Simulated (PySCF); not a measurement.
Compounds:
1. `c1(C(C)=O)ccpcp1`, C$_{6}$H$_{6}$OP$_{2}$
2. 3-butyn-2-one, C$_{4}$H$_{4}$O
3. SMILES C[C@@H](F)[C@@H](F)C(=O)F, C$_{4}$H$_{5}$F$_{3}$O
4. SMILES C1[C@@H](C#N)[C@]2(F)[C@H](CC1)[C@H]2C#N, C$_{9}$H$_{9}$FN$_{2}$
5. `InChI=1S/C4H5F3O/c5-4(6,7)3-1-2-8-3/h3H,1-2H2/t3-/m0/s1`
6. SMILES [SiH3][SiH2]c1ccncc1, C$_{5}$H$_{9}$NSi$_{2}$
7. `CC(C)=C(Cl)C(=O)Cl`, C$_{5}$H$_{6}$Cl$_{2}$O

[PySCF: coordinates at the GFN2-xTB level; NMR shieldings at PBE0/pcSseg-1/GIAO; single conformer; no relativistic terms; fast rotation and ring inversion assumed for equivalent nuclei; gas phase]

δ = σ(ref) − σ, references computed at the same level: ¹H (31.72 ppm) and ¹³C (186.93 ppm) vs TMS. Shifts are as computed. Against solution values, carbons near 30 ppm lie about +3 ppm off and those near 130 ppm about +5 ppm; carbons on Cl a further +6 ppm. Of 1211 compounds with measured shifts, 218 miss one by over three times the rms of a fit or turn the order of signals round; such compounds aren't used in these exercises. Carbons bonded to Cl come out too deshielded.

(1) Which show a ¹³C signal between 60 and 100 ppm?

(2) Which show a ¹H signal between 4.5 and 6.5 ppm from a carbon-bound hydrogen?

(3) Which give exactly 5 ¹³C signals?

## Answers

(1) 2 (86.1, 84.4: terminal alkyne carbon, alkyne carbon); 3 (94.3, 92.1: sp3 CH bonded to F, α to a carbonyl, sp3 CH bonded to F); 4 (83.7: three-membered-ring carbon); 5 (81.2, 72.3: sp3 CH bonded to O, sp3 CH2 bonded to O).

(2) 3 (5.10, 4.78: hydrogen on an sp3 CH bonded to F, hydrogen on an sp3 CH bonded to F, α to a carbonyl); 5 (4.96, 4.85, 4.83: hydrogen on an sp3 CH2 bonded to O, hydrogen on an sp3 CH bonded to O).

(3) 7 (δ 174.6, 172.7, 132.1, 31.4, 28.7).

Run times: 7 timed runs behind this (PBE0/pcSseg-1 NMR shielding; inputs of 9 to 21 atoms) took 4.5 s to 2 min of wall time each (median 39 s), on one thread of Arm Neoverse N1 (where recorded). Some hosts were shared with other jobs.
